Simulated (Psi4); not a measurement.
Psi4 was given this input:
```
memory 2 GB

molecule mol {
0 2
C     0.001404   -0.018997    0.109188
C     0.016848   -0.227990    1.310390
C    -0.015720    0.212717   -1.222609
H     0.030126   -0.407665    2.343087
H     0.899848    0.246266   -1.784816
H    -0.945169    0.367019   -1.740084
}

set {
  basis def2-sv(p)
  reference uks
}

energy('m06-2x')
print_variables()
```

### Question
What number of basis functions does M06-2X/def2-SV(P) in Psi4 1.11 give?

### Answer
48

### Question
Give the dipole moment at the level M06-2X/def2-SV(P).

### Answer
0.13 D

### Question
Estimate the <S^2> that M06-2X/def2-SV(P) returns for this input.

### Answer
0.774

### Question
What total energy does M06-2X/def2-SV(P) give?

### Answer
-115.843936 Ha

### Question
Give the nuclear repulsion energy, which the geometry alone sets.

### Answer
53.8286 Eh

The total energy, dipole moment and <S^2> belong to the state on which the SCF converged, which isn't shown to be the lowest.

### Question
Roughly what does it cost on one core?

### Answer
around 12 core-seconds (rough).
